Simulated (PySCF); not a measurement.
# [Gd(C6H6)2]3+: from a saddle point downhill

PySCF 2.14.0, RKS BP86, Gd lcecp-1-SVP with ECP53, C def2-SVP, H def2-SVP; non-relativistic Hamiltonian with scalar-relativistic core potentials where named; density fitting; no spin-orbit coupling. Relaxed within the symmetry of its start, the geometry (D6d) is

```xyz
25

Gd    0.0000    0.0000    0.0000
C     1.3748    0.3684    2.4607
C     0.3684    1.3748    2.4607
C    -1.0064    1.0064    2.4607
C    -1.3748   -0.3684    2.4607
C    -0.3684   -1.3748    2.4607
C     1.0064   -1.0064    2.4607
H     2.4420    0.6543    2.5141
H     0.6543    2.4420    2.5141
H    -1.7876    1.7876    2.5141
H    -2.4420   -0.6543    2.5141
H    -0.6543   -2.4420    2.5141
H     1.7876   -1.7876    2.5141
C     1.3748   -0.3684   -2.4607
C     0.3684   -1.3748   -2.4607
C    -1.0064   -1.0064   -2.4607
C    -1.3748    0.3684   -2.4607
C    -0.3684    1.3748   -2.4607
C     1.0064    1.0064   -2.4607
H     2.4420   -0.6543   -2.5141
H     0.6543   -2.4420   -2.5141
H    -1.7876   -1.7876   -2.5141
H    -2.4420    0.6543   -2.5141
H    -0.6543    2.4420   -2.5141
H     1.7876    1.7876   -2.5141
```

and its lowest harmonic modes are -49, -49, 12, 146, 146, 161 cm⁻¹ (negative: unstable). It was moved along the lowest mode and relaxed again.

Where does it end, and how much lower?

In C1, 0.149 eV lower, after 18 steps:
```xyz
25

Gd    0.1208    0.6616    0.0002
C     1.3427    0.2011    2.5063
C     0.3261    1.1581    2.7849
C    -1.0413    0.8233    2.5762
C    -1.3926   -0.4666    2.0876
C    -0.3760   -1.4239    1.8119
C     0.9925   -1.0883    2.0170
H     2.4019    0.4453    2.7130
H     0.5958    2.1439    3.2085
H    -1.8338    1.5503    2.8364
H    -2.4577   -0.7421    1.9773
H    -0.6524   -2.4462    1.4972
H     1.7796   -1.8471    1.8538
C     1.3520   -0.4960   -2.2571
C     0.3581   -1.4301   -1.8544
C    -1.0188   -1.0654   -1.8935
C    -1.3985    0.2313   -2.3374
C    -0.4033    1.1665   -2.7408
C     0.9715    0.8026   -2.7006
H     2.4171   -0.7937   -2.2745
H     0.6510   -2.4570   -1.5709
H    -1.7960   -1.8086   -1.6387
H    -2.4692    0.4981   -2.4153
H    -0.7019    2.1585   -3.1295
H     1.7417    1.5122   -3.0577
```

How do the contacts change?


| contact | saddle (Å) | end (Å) |
| --- | --- | --- |
| Gd1–C4 (C6H6) | 2.843 | 2.831 |
| Gd1–C16 (C6H6) | 2.843 | 2.805 |
| Gd1–C6 (C6H6) | 2.843 | 2.807 |


No frequency check is given for the end, and other unstable modes may remain.

An lcecp potential fixes the number of 4f electrons, so in runs with it no electron can move into or out of that shell.

State: singlet in the valence, with the 4f electrons in the core potential.

Cost: 3 timed runs behind this (inputs of 25 atoms) needed 1.9 to 4.3 min of wall time each, on 8 threads of Arm Neoverse V1. The hosts were shared with other jobs.
